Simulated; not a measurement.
Task: At LI, 35 electrons, occupied as [Ar] 3d10 4s2 4p5. All-electron calculation, scalar-relativistic Kohn-Sham, BLYP, spin-polarised, spherical densities, finite nucleus; open shells are filled with parallel spins first (spin-orbit coupling, left out, can overturn this in heavy ions); Fermi nuclear charge, rms radius 5.5391 fm. Program: a radial shooting solver on a logarithmic mesh with Libxc functionals. Some entries of the table are withheld. Estimate them.

orbital,occ.,eigenvalue (hartree),r(max) (bohr)
1s up,1,-3620.460,0.009303
1s down,1,-3620.413,0.009303
2s up,1,-735.7414,0.05431
2s down,1,-735.7160,0.05431
2p up,3,-640.6214,0.04552
2p down,3,-640.5827,0.04553
3s up,1,-248.8736,0.1522
3s down,1,-248.8347,0.1522
3p up,3,(1),(2)
3p down,3,(3),(4)
3d up,5,-196.0976,0.1240
3d down,5,-196.0564,0.1240
4s up,1,-118.1408,0.3228
4s down,1,-117.9578,0.3227
4p up,3,-107.9943,0.3350
4p down,2,-107.8106,0.3349

Result: 
(1) 3p up eigenvalue (hartree): -221.6837
(2) 3p up r(max) (bohr): 0.1527
(3) 3p down eigenvalue (hartree): -221.6398
(4) 3p down r(max) (bohr): 0.1527

Time and hardware: the calculation behind this took 0.18 s on one thread (processor not recorded).
